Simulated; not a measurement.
Species: U. Configuration: [Rn] 5f3 6d2 7s1 (not the ground configuration). Calculated with a radial shooting solver on a logarithmic mesh with Libxc functionals: scalar-relativistic Kohn-Sham, r2SCAN, spin-polarised, spherical densities, finite nucleus; open shells are filled with parallel spins first (spin-orbit coupling, left out, can overturn this in heavy ions); meta-GGA in the generalised Kohn-Sham scheme; Fermi nuclear charge, rms radius 5.8571 fm.

Unscreened Slater integrals over Kohn-Sham orbitals (hartree). They are taken over the spin-up orbitals.

| integral | value |
|---|---|
| F0(6d,6d) | 0.27609 |
| F2(6d,6d) | 0.13931 |
| F4(6d,6d) | 0.090365 |
| F0(6d,5f) | 0.34790 |
| F2(6d,5f) | 0.11315 |
| F4(6d,5f) | 0.060992 |
| G1(6d,5f) | 0.079661 |
| G3(6d,5f) | 0.054882 |
| G5(6d,5f) | 0.040055 |
| F0(6d,7s) | 0.24221 |
| G2(6d,7s) | 0.098218 |
| F0(6d,6p) | 0.33949 |
| F2(6d,6p) | 0.14546 |
| G1(6d,6p) | 0.14922 |
| G3(6d,6p) | 0.092460 |
| F0(5f,5f) | 0.61090 |
| F2(5f,5f) | 0.29387 |
| F4(5f,5f) | 0.18862 |
| F6(5f,5f) | 0.13731 |
| F0(5f,7s) | 0.28009 |
| G3(5f,7s) | 0.021623 |
| F0(5f,6p) | 0.53054 |
| F2(5f,6p) | 0.24448 |
| G2(5f,6p) | 0.17973 |
| G4(5f,6p) | 0.12900 |
| F0(7s,7s) | 0.22327 |
| F0(7s,6p) | 0.27508 |
| G1(7s,6p) | 0.026156 |
| F0(6p,6p) | 0.49111 |
| F2(6p,6p) | 0.26715 |

Derived for the open shells (J is the average intra-shell exchange parameter used in DFT+U). 5f: F4/F2 = 0.642, F6/F2 = 0.467, J = (286 F2 + 195 F4 + 250 F6)/6435 = 0.02411 hartree. 6d: Racah B = F2/49 - 5 F4/441 = 0.001818 hartree, C = 35 F4/441 = 0.007172 hartree, C/B = 3.94, F4/F2 = 0.649, J = (F2 + F4)/14 = 0.01641 hartree.

Timing: the calculation behind this took 0.27 s (wall time) on one thread (processor not recorded).
